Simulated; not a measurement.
Reactions of CH7FSi2 (`F[SiH2]C[SiH3]`).

Program: an electronic-structure code. Geometries: PBE0-D4/def2-TZVP. ΔE: electronic, gas phase. CCSD(T)/CBS is the MP2 limit (def2-TZVPP, def2-QZVPP) plus CCSD(T) − MP2 in def2-TZVPP, frozen cores. This one scheme is used for every species, atoms too. DFT in def2-TZVPP. Open shells (•) are unrestricted, without spin–orbit coupling. Spin–orbit coupling would lower the free atoms: a little for C, F, Si. Elements past krypton have def2 core potentials. Bonds to Ga, In, Te are less sure, by a few kJ/mol each and by 10 to 20 or more in all where they break to atoms, as the def2 sets lack core-valence functions. Scalar relativity is left out up to krypton. One conformer a species, not always the lowest.

```
                                                                            reaction  r2SCAN-D4 (eV)  HF/CBS(def2) (eV)
    `F[SiH2]C[SiH3]` + `[OH][Ga]([Cl])[Cl]` → `[SiH3][O][Ga]([Cl])[Cl]` + `C[SiH2]F`           -0.96              -1.26
                                     `F[SiH2]C[SiH3]` + PH₃ → `F[SiH2]P` + `C[SiH3]`           -0.12              -0.04
                                            `F[SiH2]C[SiH3]` → F• + `[SiH2]C[SiH3]`•            6.59               5.16
                               `F[SiH2]C[SiH3]` + `C=CS` → `C=CSC[SiH3]` + `F[SiH3]`            0.67               0.67
                     `F[SiH2]C[SiH3]` + `CO[SiH2]N` → `CO[SiH2]N[SiH2]F` + `C[SiH3]`           -0.69              -0.81
`F[SiH2]C[SiH3]` + `[CH3][In]([NH2])[OH]` → `[CH3][In]([NH2])[O][SiH3]` + `C[SiH2]F`           -1.13              -1.38
                                           `F[SiH2]C[SiH3]` → C• + F• + 7 H• + 2 Si•           38.92              30.10
       `F[SiH2]C[SiH3]` + `[SiH3]CN[SiH2]Cl` → `F[SiH2]NC[SiH3]` + `[SiH3]C[SiH2]Cl`           -0.02               0.04
                                 `F[SiH2]C[SiH3]` + `OCO` → `OCO[SiH2]F` + `C[SiH3]`           -1.00              -1.17
                                `F[SiH2]C[SiH3]` + H₂Te → `[SiH3]C[SiH2][TeH]` + H–F            0.80               1.13
```

(1) Give the CCSD(T)/CBS values in the same order. (An estimate is asked.)

Largest T1 diagnostic: 0.015, for `[CH3][In]([NH2])[OH]`.

Answers

(1) Computed: -0.99, -0.07, 6.86, 0.63, -0.70, -1.14, 39.07, -0.02, -0.99, 0.69 eV.

Wall-clock times of runs on species here (2 to 14 atoms): PBE0-D4/def2-TZVPP single point (23 runs), 0.15 to 8.5 s each on 2 to 4 threads, plus one NVIDIA H100 GPU for 2 of the runs; CCSD(T)/def2-QZVPP single point (7 runs), 0.75 s to 5.6 min each on 2 to 4 threads, plus one NVIDIA H100 GPU for 2 of the runs; PBE0-D4/def2-TZVP relaxation (23 runs), 0.76 s to 2.2 min each on 2 to 4 threads, plus one NVIDIA H100 GPU for 3 of the runs; PBE0-D4/def2-TZVP vibrational analysis (14 runs), 1.2 s to 3.5 min each on 2 to 4 threads, plus one NVIDIA H100 GPU for one of the runs. They ran on various AMD EPYC, Arm Neoverse and Intel Xeon processors (where recorded). Some hosts and some GPUs were shared, so the times are rough. The program was a development build.
